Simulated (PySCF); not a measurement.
## HAt⁻ at UHF-MP2

Computed with UHF-MP2; H def2-SVPD, At def2-SVPD with ECP60; scalar-relativistic core potentials (PySCF 2.14).

| Quantity | Value |
| --- | --- |
| state | ²Σ⁺ (doublet), unpaired electrons σ ↑ |
| bond length | 5.466 bohr |
| harmonic wavenumber | 197 cm⁻¹ |
| force constant | 0.0230 mdyn/Å |
| rotational constant Be | 2.009 cm⁻¹ |

Correlated steps freeze 4 core orbitals. Spin–orbit coupling is left out. The state is the lowest determinant that a PBE0 search found; another state may lie lower at other levels.
